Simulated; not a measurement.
All-electron atom: the radon ion Rn4+ in [Hg] 6p2. Method: Dirac Kohn-Sham, PBE, spin-unpolarised, spherical densities, finite nucleus; open shells fill j = l - 1/2 first; Fermi nuclear charge, rms radius 5.6915 fm; computed with a radial shooting solver on a logarithmic mesh with Libxc functionals.

Normalised radial functions P(r) = r R(r) (large component), r in bohr:

| r | 5p3/2 | 5d3/2 |
|---|---|---|
| 0.00299 | 0.0159 | 0.0005 |
| 0.004019 | 0.0267 | 0.0010 |
| 0.005447 | 0.0447 | 0.0020 |
| 0.007324 | 0.0720 | 0.0042 |
| 0.009847 | 0.1127 | 0.0085 |
| 0.01324 | 0.1691 | 0.0171 |
| 0.0178 | 0.2391 | 0.0339 |
| 0.02393 | 0.3099 | 0.0650 |
| 0.03217 | 0.3509 | 0.1184 |
| 0.0436 | 0.3090 | 0.2030 |
| 0.05862 | 0.1357 | 0.3076 |
| 0.07882 | -0.1600 | 0.3968 |
| 0.106 | -0.4379 | 0.3907 |
| 0.1425 | -0.4396 | 0.1985 |
| 0.1915 | -0.0137 | -0.1784 |
| 0.2575 | 0.5612 | -0.5345 |
| 0.349 | 0.6453 | -0.5267 |
| 0.4692 | -0.0462 | -0.0169 |
| 0.6309 | -0.9425 | 0.6914 |
| 0.8482 | -1.2619 | 1.1036 |
| 1.14 | -0.9004 | 0.9997 |
| 1.533 | -0.3843 | 0.6003 |
| 2.061 | -0.0951 | 0.2395 |
| 2.794 | -0.0113 | 0.0558 |
| 3.756 | -0.0006 | 0.0071 |
| 5.05 | 0.0000 | 0.0004 |
| 6.789 | 0.0000 | 0.0000 |

5p3/2: eigenvalue -161.33 eV, 3 radial nodes at r = 0.0678, 0.193, 0.462 bohr, <r> = 0.894 bohr, 90 % of the charge inside 1.28 bohr. 5d3/2: eigenvalue -90.794 eV, 2 radial nodes at r = 0.168, 0.473 bohr, <r> = 1.05 bohr, 90 % of the charge inside 1.54 bohr.

Time and hardware: the run behind this needed 0.17 s of wall time on one thread (processor not recorded).
